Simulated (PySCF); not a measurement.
An unknown is described by computed data only.

Formula: C3H7ClO3Si.

| Property | Result |
| --- | --- |
| Rotational structure | rotational constants A, B, C: 2.347, 1.109, 1.104 GHz [GFN2-xTB] |
| 13C NMR | chemical shifts (computed TMS as zero) by class: 71.3 (2 C), 64.7 (1 C) ppm [GIAO PBE0/pcSseg-1] |
| NMR, other nuclei | isotropic shieldings of nuclei other than C and H, by class: 283 (1 O), 292 (2 O), 410 (1 Si), 829 (1 Cl) ppm [GIAO PBE0/pcSseg-1] |
| UV, strongest line | among the 8 lowest singlet transitions: S4 at 7.47 eV (166 nm, f = 0.042) [TDDFT B3LYP/def2-SVPD] |
| Dipole | 2.77 D [B3LYP/def2-SVPD] |
| Triplet | lowest triplet excitation (Tamm–Dancoff): 6.53 eV [TDA B3LYP/def2-SVPD] |
| Polarisability | 79.5 au [B3LYP/def2-SVPD] |

Electronic properties: PySCF, gas phase, density fitting. Levels stand in brackets. The structure is a single GFN2-xTB conformer in the gas phase; no vibrational or solvent corrections. NMR values are class means; diastereotopic atoms form classes of their own.

Problem. Give a SMILES that accounts for the data.

Solution. Numbering: `[OH:1][Si@H:2]1[O:3][CH2:4][C@@H:5]([Cl:6])[CH2:7][O:8]1`. Its formula, C3H7ClO3Si, gives 1 degree of unsaturation: 1 ring and 0 π bonds in the structure found. 3 carbons fall into 2 classes; from least to most shielded: ring sp3 carbon bound to oxygen [C4/C7] (71.3 ppm, 2 C), sp3 C–Cl carbon [C5] (64.7 ppm). The other shieldings belong to: 283 ppm, silanol oxygen [O1]; 292 ppm, silyl ether oxygen [O3/O8]; 410 ppm, oxygen-bound silicon [Si2]; 829 ppm, alkyl chlorine [Cl6]. The optimised geometry has point group Cs and is an asymmetric top. Structure: `O[Si@H]1OC[C@@H](Cl)CO1`. Computed isomers that give other values at the same levels: `COCC(=O)O[SiH2]Cl` (13C chemical shifts (computed TMS as zero) by class: 176.9 (1 C), 73.0 (1 C), 59.8 (1 C) ppm); `Cl[Si@H]1OCCOCO1` (13C chemical shifts (computed TMS as zero) by class: 95.3 (1 C), 76.9 (1 C), 69.0 (1 C) ppm); `C[Si]1(Cl)OCOCO1` (13C chemical shifts (computed TMS as zero) by class: 95.3 (2 C), 5.8 (1 C) ppm). The assignments are read from this structure; whether some other isomer fits the data as well wasn't checked.

Wall-clock times with 15 atoms in the input: PBE0/pcSseg-1 NMR shielding (4 runs), 53 to 67 s each; TDDFT B3LYP/def2-SVPD, 1.8 min. They ran on one thread of Arm Neoverse N1. This isn't a like-for-like benchmark. The hosts were shared with other jobs.
